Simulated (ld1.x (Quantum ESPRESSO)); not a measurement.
LDA (PZ) TM dataset for Es, scalar-relativistic all-electron reference.

ld1.x (Quantum ESPRESSO) 7.5 input, shortened:

```
&input
   title='Es', zed=99., rel=1, dft='PZ', iswitch=3,
   config='[Rn] 5f10.5 6d0.5 7s2 7p0'
 /
 &inputp
   pseudotype=2, tm=.true., lloc=-2, rcloc=3.10,
   nlcc=.false.
 /
4
7S  1  0   2.00   0.00  3.10  3.10  0.0
6P  2  1   6.00   0.00  1.60  1.60  0.0
6D  3  2   0.50   0.00  3.65  3.65  0.0
5F  4  3  10.50   0.00  1.10  1.10  0.0
 &test
   configts(1)='5f10.5 6p6 6d0.5 7s2 7p0'
 /
```

Results:

* Cutoffs needed: 180 Ry and 260 Ry (the cutoffs (Ry, on a coarse ladder) from which the occupation-weighted sum of valence levels, in a spherical-Bessel basis at the reference potential, stays within 10 and 1 mRy of its value at 400 Ry)
* Ghost test: no extra level below or beside the all-electron valence levels (s, p, d, f tested) (spherical-Bessel basis up to 400 Ry, 20 bohr box)
* Largest excitation error: -223 meV (all-electron minus pseudo) for 5f11 6p6 6d0 7s0 7p0, out of 7 test configurations

Generation and tests took about 2.5 s on one core of a shared server CPU.
